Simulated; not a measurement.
Program: an electronic-structure code.

input.yaml

```yaml
crystal:
  periodic: [false, false, false]
  atoms:
    - { symbol: Si, position_ang: [-0.094308, 0.117561, 0.20388] }
    - { symbol: H, position_ang: [-0.028556, 0.569701, 1.653678] }
    - { symbol: O, position_ang: [1.446465, -0.13267, -0.414306] }
    - { symbol: Si, position_ang: [2.502584, -1.449007, -0.968876] }
    - { symbol: H, position_ang: [2.190067, -2.244588, -2.270142] }
    - { symbol: H, position_ang: [3.851623, -0.660999, -1.006487] }
    - { symbol: H, position_ang: [2.686904, -2.529814, 0.096666] }
    - { symbol: "N", position_ang: [-0.971083, 1.415232, -0.67853] }
    - { symbol: H, position_ang: [-1.777352, 2.026571, -0.345699] }
    - { symbol: H, position_ang: [-0.6665, 1.709139, -1.602872] }
    - { symbol: F, position_ang: [-0.715392, -1.455728, -0.216556] }
basis:
  gaussian: { orbitals: "6-31G" }
hamiltonian:
  xc: pbe
md:
  timestep: 0.5
  n_steps: 25
  ensemble: nvt_langevin
  temperature: 500.0
  initial_velocities: maxwell_boltzmann
  seed: 495475
  temperature_schedule: [{ n_steps: 500, end_temperature: 100.0 }]
```

Run as:

```bash
$ dft run input.yaml --threads 1 --pin off --max-ram 2048MiB --backend cpu --events-out ev --progress --plain --runs-dir out
```

What happens when this is run?

The input was rejected before any iteration.

```
Error: invalid value for `md.temperature_schedule`: takes 500 steps (the sum of its n_steps), more than the run's md.n_steps: 25 — raise that, or shorten the schedule
```

Run time: the PBE/6-31G dynamics run behind this (11 atoms in its input) lasted 0.02 s of wall time on one thread of Arm Neoverse V2. The host was shared with other jobs. The program was a development build.
